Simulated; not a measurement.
The numbers below are computed, except where a source is named.
All-electron atom: Sm40+ in [Ne] 3p6 3d4 4p2 (not the ground configuration).

Code: a radial shooting solver on a logarithmic mesh with Libxc functionals. Model: Dirac Kohn-Sham, BLYP, spin-unpolarised, spherical densities, finite nucleus; open shells fill j = l - 1/2 first; Fermi nuclear charge, rms radius 5.0819 fm.

Energy parts (Ry):
| part | energy |
|---|---|
| total | -18126.4139 |
| kinetic | 19823.6687 |
| electron-nucleus | -40627.8376 |
| Hartree | 2991.7347 |
| exchange-correlation | -313.9796 |

Orbitals (lengths in bohr, moments of r in powers of bohr; r(max) is where P^2 peaks; r(90%) holds 90 % of the orbital's charge):
orbital,occ.,eigenvalue (Ry),<r>,r(max),r(90%),<r^4>
1s1/2,2,-3593.947,0.02274,0.01449,0.0411,1.316e-06
2s1/2,2,-721.0114,0.09582,0.08205,0.149,0.0002036
2p1/2,2,-693.3482,0.08013,0.06214,0.132,0.0001260
2p3/2,4,-648.4182,0.08661,0.06772,0.140,0.0001615
3s1/2,0,-262.3993,0.2394,0.2251,0.349,0.006316
3p1/2,2,-251.5136,0.2273,0.2113,0.339,0.005518
3p3/2,4,-240.8699,0.2378,0.2219,0.353,0.006509
3d3/2,4,-223.9202,0.2069,0.1734,0.318,0.004166
3d5/2,0,-221.4544,0.2102,0.1763,0.322,0.004382
4p1/2,2,-127.6609,0.4560,0.4553,0.650,0.07781
4p3/2,0,-123.8522,0.4706,0.4711,0.669,0.08778
4d3/2,0,-116.8495,0.4493,0.4447,0.652,0.07730
4d5/2,0,-115.9545,0.4534,0.4491,0.658,0.07995
4f5/2,0,-109.1429,0.4048,0.3561,0.592,0.05090
4f7/2,0,-108.8391,0.4067,0.3579,0.594,0.05167
5p1/2,0,-77.77796,0.7672,0.8007,1.07,0.5848
5p3/2,0,-76.03261,0.7859,0.8224,1.09,0.6416

The highest occupied level is 4p1/2 at -1736.9 eV. The configuration is held as typed, so some empty levels lie below it. The electron density at the nucleus is 5.186e+05 e/bohr^3. The density falls to 0.001 e/bohr^3 at r = 1.05 bohr. Summed over all electrons, <r^2> = 1.127 bohr^2, which gives a Langevin (diamagnetic) susceptibility term of -0.892 x 10^-6 cm^3/mol.

The calculation behind this took 0.06 s on one thread of Intel Xeon 6975P-C. The host was shared with other jobs.
